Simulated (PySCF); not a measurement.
The aim was a calculation of ClZn, charge +1, singlet, geometry from GFN2-xTB (such geometries of metal compounds can be far from the true shape) with PySCF with B3LYP/def2-SVP, IEF-PCM(water).

Input for PySCF:
```python
from pyscf import gto, scf, dft, solvent

mol = gto.Mole()
mol.atom = '''
    Zn   -0.000000   -0.000000   -0.732351
    Cl    0.000000    0.000000    1.292384
'''
mol.basis = 'def2-svp'
mol.charge = 1
mol.spin = 0
mol.verbose = 3
mol.build()

mf = dft.RKS(mol)
mf.xc = 'b3lyp'
mf = mf.PCM()
mf.with_solvent.method = 'IEF-PCM'
mf.with_solvent.eps = 1.78
mf.kernel()
```

What the program printed (banner, timings and long lists left out):

```
WARN: PCM is an experimental feature. It is still in testing.
Features and APIs may be changed in the future.

converged SCF energy = -2239.02125587627
```

Task: Why isn't this the intended calculation, and what should change?

Result: The optical dielectric constant of water was typed for the static one. The run ends without an error, but with the wrong result: -2239.02126 Eh against -2239.13902 Eh for the correct input (73.9 kcal/mol). Mend: 78.3553.
```diff
 mf.with_solvent.method = 'IEF-PCM'
-mf.with_solvent.eps = 1.78
+mf.with_solvent.eps = 78.3553
 mf.kernel()
```
